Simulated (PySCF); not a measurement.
## Why did this PySCF run fail?

```python
from pyscf import gto, scf, tdscf

mol = gto.M(
    atom='Ra 0 0 0; Cl 0 0 2.641',
    basis='crenbl',
    ecp={'Ra': 'crenbl', 'Cl': 'crenbl'},
    charge=0,
    spin=1,
    verbose=4,
)
mf = scf.UHF(mol)
mf = mf.density_fit(auxbasis='cc-pvdz-jkfit')
mf.kernel()
td = tdscf.TDHF(mf)
td.nstates = 3
td.kernel()
td.analyze(verbose=3)
mf.dip_moment()
print('orbital energies (hartree):', [e[max(0, n-3):n+3].round(4) for e, n in zip(mf.mo_energy, mol.nelec)])
```

```bash
$ OMP_NUM_THREADS=1 python input.py
```

The log, shortened:

```
[earlier lines left out]
  File "pyscf/scf/uhf.py", line 1066, in get_veff
    vj, vk = self.get_jk(mol, dm, hermi)
             ^^^^^^^^^^^^^^^^^^^^^^^^^^^
  File "pyscf/df/df_jk.py", line 175, in get_jk
    vj, vk = self.with_df.get_jk(dm, hermi, with_j, with_dfk,
             ^^^^^^^^^^^^^^^^^^^^^^^^^^^^^^^^^^^^^^^^^^^^^^^^
  File "pyscf/df/df.py", line 263, in get_jk
    return df_jk.get_jk(self, dm, hermi, with_j, with_k, direct_scf_tol)
           ^^^^^^^^^^^^^^^^^^^^^^^^^^^^^^^^^^^^^^^^^^^^^^^^^^^^^^^^^^^^^
  File "pyscf/df/df_jk.py", line 391, in get_jk
    for eri1 in dfobj.loop(blksize):
                ^^^^^^^^^^^^^^^^^^^
  File "pyscf/df/df.py", line 216, in loop
    self.build()
  File "pyscf/df/df.py", line 158, in build
    auxmol = self.auxmol = addons.make_auxmol(self.mol, self.auxbasis)
                           ^^^^^^^^^^^^^^^^^^^^^^^^^^^^^^^^^^^^^^^^^^^
  File "pyscf/df/addons.py", line 276, in make_auxmol
    pmol._basis = pmol.format_basis(_basis)
                  ^^^^^^^^^^^^^^^^^^^^^^^^^
  File "pyscf/gto/mole.py", line 458, in format_basis
    _basis = basis_converter(symb, atom_basis)
             ^^^^^^^^^^^^^^^^^^^^^^^^^^^^^^^^^
  File "pyscf/gto/mole.py", line 493, in converter
    _basis = load(raw_basis, _std_symbol_without_ghost(symb))
             ^^^^^^^^^^^^^^^^^^^^^^^^^^^^^^^^^^^^^^^^^^^^^^^^
  File "pyscf/gto/mole.py", line 486, in load
    _basis = basis.load(basis_name, symb)
             ^^^^^^^^^^^^^^^^^^^^^^^^^^^^
  File "pyscf/gto/basis/__init__.py", line 740, in load
    raise BasisNotFoundError(
pyscf.lib.exceptions.BasisNotFoundError: Basis set not found for Ra in cc-pvdz-jkfit
```

Task: Which setting is at fault, why, and what does a mended input give?

Result: The density fitting (cc-pvdz-jkfit): this auxiliary basis does not cover every element. With this edit
```diff
- mf = mf.density_fit(auxbasis='cc-pvdz-jkfit')
```
the run finishes: E(SCF) = -38.552387 Eh, 11 cycles, ⟨S²⟩ = 0.751, μz(SCF) = -4.97 D, first excitations without spin–orbit coupling 1.45, 1.45, 1.67 eV.

The bond length is a typed value, not an optimised one. No search for the lowest solution was made.
